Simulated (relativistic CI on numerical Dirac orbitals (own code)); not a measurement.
**Calculated levels, Cm LI**

Computed by Dirac-Coulomb-Breit CI, orbitals from a KLI potential per configuration, a model potential for QED, unscaled Slater integrals (own radial code, finite nucleus).

Configuration list (outside the closed core [Ar] 3d10): 4s2 4p6 4d10, 4s2 4p6 4d9 4f, 4s2 4p5 4d10 4f, 4s 4p6 4d10 4f, 4s2 4p6 4d9 5s, 4s2 4p6 4d9 5p, 4s2 4p6 4d9 5d, 4s2 4p5 4d10 5s, 4p6 4d10 4f2, 4p6 4d9 4f3, 4p5 4d10 4f3, 4p6 4d9 4f2 5s, 4p6 4d9 4f2 5p, 4p6 4d9 4f2 5d. Double excitations out of closed p, d and f shells are left out; levels of such configurations are missing from the list, as are those of other unlisted configurations, and high levels can miss mixing partners. These lack a partner that the ground configuration has and come out too high: 4s2 4p5 4d10 5s.

| No. | Configuration | Term | J | E (eV) | % | Landé g | Lifetime (s) |
| --- | --- | --- | --- | --- | --- | --- | --- |
| 1 | 4s2 4p6 4d10 | 1S | 0 | 0.00 | 100 |  |  |
| 2 | 4s2 4p6 4d9 4f | 3P° | 0 | 297.92 | 100 |  |  |
| 3 | 4s2 4p6 4d9 4f | 3P° | 1 | 302.89 | 73 | 1.217 | 1.28e-09 |
| 4 | 4s2 4p6 4d9 4f | 3H° | 5 | 308.25 | 55 | 1.019 |  |
| 5 | 4s2 4p6 4d9 4f | 3D° | 2 | 309.52 | 53 | 1.085 | 1.52e-04 |
| 6 | 4s2 4p6 4d9 4f | 3F° | 3 | 313.58 | 56 | 1.057 | 2.27e-03 |
| 7 | 4s2 4p6 4d9 4f | 3G° | 4 | 314.48 | 50 | 1.020 | 1.51e-03 |
| 8 | 4s2 4p6 4d9 4f | 3H° | 6 | 325.25 | 100 | 1.159 | 3.17e-05 |
| 9 | 4s2 4p6 4d9 4f | 1D° | 2 | 326.83 | 51 | 1.108 | 3.14e-06 |
| 10 | 4s2 4p6 4d9 4f | 3F° | 4 | 332.75 | 66 | 1.152 | 2.14e-05 |
| 11 | 4s2 4p6 4d9 4f | 3G° | 5 | 335.33 | 81 | 1.156 | 1.66e-05 |
| 12 | 4s2 4p6 4d9 4f | 3D° | 3 | 336.41 | 47 | 1.124 | 1.06e-05 |
| 13 | 4s2 4p6 4d9 4f | 3D° | 1 | 346.55 | 64 | 0.797 | 1.53e-12 |
| 14 | 4s2 4p6 4d9 4f | 3H° | 4 | 374.37 | 82 | 0.831 | 4.18e-07 |
| 15 | 4s2 4p6 4d9 4f | 3F° | 2 | 377.52 | 48 | 0.878 | 4.00e-07 |
| 16 | 4s2 4p6 4d9 4f | 3G° | 3 | 385.15 | 69 | 0.825 | 3.75e-07 |
| 17 | 4s2 4p6 4d9 4f | 3D° | 2 | 391.96 | 43 | 1.233 | 4.42e-07 |
| 18 | 4s2 4p6 4d9 4f | 3H° | 5 | 396.44 | 44 | 1.036 | 3.65e-07 |
| 19 | 4s2 4p6 4d9 4f | 3F° | 3 | 400.81 | 40 | 1.131 | 3.74e-07 |
| 20 | 4s2 4p6 4d9 4f | 3G° | 4 | 402.27 | 47 | 1.067 | 3.79e-07 |
| 21 | 4s2 4p6 4d9 4f | 1P° | 1 | 426.79 | 89 | 0.965 | 9.88e-14 |
| 22 | 4s2 4p5 4d10 4f | 3D | 1 | 653.18 | 100 | 0.492 | 3.91e-13 |
| 23 | 4s2 4p5 4d10 4f | 3G | 4 | 659.99 | 55 | 1.029 | 3.83e-13 |
| 24 | 4s2 4p5 4d10 4f | 3D | 2 | 660.48 | 61 | 0.969 | 3.84e-13 |
| 25 | 4s2 4p5 4d10 4f | 3F | 3 | 664.67 | 52 | 0.996 | 3.80e-13 |
| 26 | 4s2 4p5 4d10 4f | 3G | 5 | 676.68 | 100 | 1.193 | 3.86e-13 |
| 27 | 4s2 4p5 4d10 4f | 1F | 3 | 681.50 | 45 | 1.130 | 3.86e-13 |
| 28 | 4s2 4p5 4d10 4f | 3F | 4 | 686.31 | 70 | 1.170 | 3.77e-13 |
| 29 | 4s2 4p5 4d10 4f | 1D | 2 | 688.50 | 64 | 0.964 | 4.04e-13 |
| 30 | 4s2 4p6 4d9 5s | 3D | 3 | 854.25 | 100 | 1.326 | 1.61e-08 |
| 31 | 4s2 4p6 4d9 5s | 1D | 2 | 855.96 | 58 | 1.062 | 3.06e-10 |
| 32 | 4s2 4p6 4d9 5s | 3D | 1 | 922.33 | 100 | 0.489 | 7.06e-09 |
| 33 | 4s2 4p6 4d9 5s | 3D | 2 | 923.41 | 58 | 1.089 | 3.72e-10 |
| 34 | 4s2 4p6 4d9 5p | 3P° | 2 | 935.96 | 51 | 1.292 | 2.21e-11 |
| 35 | 4s2 4p6 4d9 5p | 3F° | 3 | 937.22 | 45 | 1.101 | 2.06e-11 |
| 36 | 4s2 4p6 4d9 5p | 3F° | 2 | 1004.38 | 76 | 0.754 | 2.08e-11 |
| 37 | 4s2 4p6 4d9 5p | 3D° | 1 | 1007.11 | 49 | 0.838 | 1.29e-13 |
| 38 | 4s2 4p5 4d10 4f | 3G | 3 | 1008.49 | 72 | 0.819 | 7.02e-14 |
| 39 | 4s2 4p5 4d10 4f | 3F | 2 | 1017.71 | 44 | 0.879 | 7.10e-14 |
| 40 | 4s2 4p5 4d10 4f | 3D | 3 | 1028.86 | 52 | 1.191 | 7.03e-14 |
| 41 | 4s2 4p5 4d10 4f | 3G | 4 | 1031.20 | 40 | 1.077 | 6.98e-14 |
| 42 | 4s2 4p6 4d9 5p | 3F° | 4 | 1077.28 | 100 | 1.244 | 1.01e-12 |
| 43 | 4s2 4p6 4d9 5p | 1D° | 2 | 1078.42 | 48 | 1.199 | 1.10e-12 |
| 44 | 4s2 4p6 4d9 5p | 1P° | 1 | 1078.75 | 59 | 1.118 | 9.18e-14 |
| 45 | 4s2 4p6 4d9 5p | 3D° | 3 | 1081.53 | 72 | 1.233 | 9.86e-13 |

Energies count from the lowest computed level; ° marks odd parity; lifetimes are radiative, by E1, M1, E2, M2, E3 decay to levels of this space only; some are left blank where a channel outside the calculation adds to the decay or the decay crosses a small, uncertain gap.

The mean weight of the leading LS term, summed over parents, in these 45 levels is 65 %, and that of the leading jj configuration (from the same eigenvectors) 98 %, so jj coupling describes them better and the LS labels are nominal.

At this charge energies of transitions that change n are usually good to better than 1 %, and those within a shell (Δn = 0) to a few per cent.

LS names give the leading component of a level, which can be under half, so a name can repeat, a term be missing and a line seem to break the LS rules.

The run behind this took 3.3 s of wall time on one thread of Arm Neoverse N1. The host was shared, so the time is rough.
